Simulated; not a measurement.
Mc, configuration [Rn] 5f14 6d10 7s1.5 7p3.5 (fractional occupations, a model configuration). Method: scalar-relativistic Kohn-Sham, SCAN, spin-polarised, spherical densities, finite nucleus; open shells are filled with parallel spins first (spin-orbit coupling, left out, can overturn this in heavy ions); meta-GGA in the generalised Kohn-Sham scheme; Fermi nuclear charge, rms radius 6.1 fm (estimated from 0.836 A^(1/3) + 0.57 fm); computed with a radial shooting solver on a logarithmic mesh with Libxc functionals. Some entries of the table are withheld. Estimate them.

| orbital | occ. | eigenvalue (hartree) | <1/r> (bohr^-1) | r(max) (bohr) |
|---|---|---|---|---|
| 1s up | 1 | -7608.905 | 201.3 | 0.004875 |
| 1s down | 1 | -7608.903 | 201.3 | 0.004875 |
| 2s up | 1 | -1572.343 | 47.52 | 0.03244 |
| 2s down | 1 | -1572.342 | 47.52 | 0.03244 |
| 2p up | 3 | -1156.803 | 32.57 | 0.03068 |
| 2p down | 3 | -1156.802 | 32.57 | 0.03068 |
| 3s up | 1 | -425.1574 | 16.77 | 0.09451 |
| 3s down | 1 | -425.1564 | 16.77 | 0.09451 |
| 3p up | 3 | -314.5465 | 12.77 | 0.1041 |
| 3p down | 3 | -314.5456 | 12.77 | 0.1041 |
| 3d up | 5 | -251.0493 | 11.41 | 0.08667 |
| 3d down | 5 | -251.0484 | 11.41 | 0.08667 |
| 4s up | 1 | -123.6900 | 7.294 | 0.2100 |
| 4s down | 1 | -123.6891 | 7.294 | 0.2100 |
| 4p up | 3 | -87.92224 | 5.830 | 0.2373 |
| 4p down | 3 | -87.92149 | 5.830 | 0.2373 |
| 4d up | 5 | -63.69422 | 5.192 | 0.2404 |
| 4d down | 5 | -63.69310 | 5.192 | 0.2404 |
| 4f up | 7 | -41.76584 | 4.816 | 0.2025 |
| 4f down | 7 | -41.76447 | 4.816 | 0.2025 |
| 5s down | 1 | -33.15475 | 3.453 | 0.4174 |
| 5s up | 1 | -33.15352 | 3.454 | 0.4174 |
| 5p down | 3 | -21.22645 | 2.795 | 0.4821 |
| 5p up | 3 | -21.22312 | 2.796 | 0.4820 |
| 5d down | 5 | -12.28118 | 2.397 | 0.5283 |
| 5d up | 5 | -12.27908 | 2.398 | 0.5283 |
| 6s down | 1 | -6.49834 | 1.594 | 0.8195 |
| 6s up | 1 | -6.48233 | 1.598 | 0.8193 |
| 5f up | 7 | -4.16971 | 1.975 | 0.5756 |
| 5f down | 7 | -4.16743 | 1.975 | 0.5755 |
| 6p down | 3 | -3.21693 | (1) | 0.9968 |
| 6p up | 3 | -3.19006 | (2) | 0.9947 |
| 6d down | 5 | (3) | 0.8895 | 1.241 |
| 6d up | 5 | (4) | 0.8772 | 1.252 |
| 7s up | 1 | -0.72568 | (5) | 1.821 |
| 7s down | 0.5 | -0.68022 | (6) | 1.812 |
| 7p up | 3 | -0.20782 | 0.4001 | 2.593 |
| 7p down | 0.5 | -0.12296 | 0.3876 | 2.582 |

Answer. 
(1) 6p down <1/r> (bohr^-1): 1.218
(2) 6p up <1/r> (bohr^-1): 1.221
(3) 6d down eigenvalue (hartree): -0.83939
(4) 6d up eigenvalue (hartree): -0.83931
(5) 7s up <1/r> (bohr^-1): 0.6132
(6) 7s down <1/r> (bohr^-1): 0.6372

Cost: the run behind this took 0.46 s (wall time) on one thread (processor not recorded).
